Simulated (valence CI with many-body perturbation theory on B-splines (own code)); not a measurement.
**Which ion has this spectrum?**

A relativistic CI+MBPT calculation for an atom or ion with 41 electrons gives these levels (cm⁻¹):

```csv
J,Parity,E,g
5/2,even,0,1.22
5/2,even,759575,1.31
7/2,even,815393,1.17
3/2,even,825048,1.11
11/2,even,826428,1.09
9/2,even,852817,1.13
5/2,even,872935,1.12
7/2,even,892051,1.05
1/2,even,897975,1.69
3/2,even,988719,0.81
5/2,even,1567561,1.35
7/2,even,1614674,1.21
11/2,even,1620503,1.09
9/2,even,1628332,1.14
```

The energies are calculated, and their last digits are not significant.

**Question.** Which is it?
A. Db64+
B. Md60+
C. Lr62+
D. No61+

**Answer.** C. Lr62+, ground level (4d3/2^4 4d5/2) J=5/2.

Cost: the run behind this took 3.5 min (wall time) on one thread of Arm Neoverse V1. The host was shared with other jobs, which can slow a run.
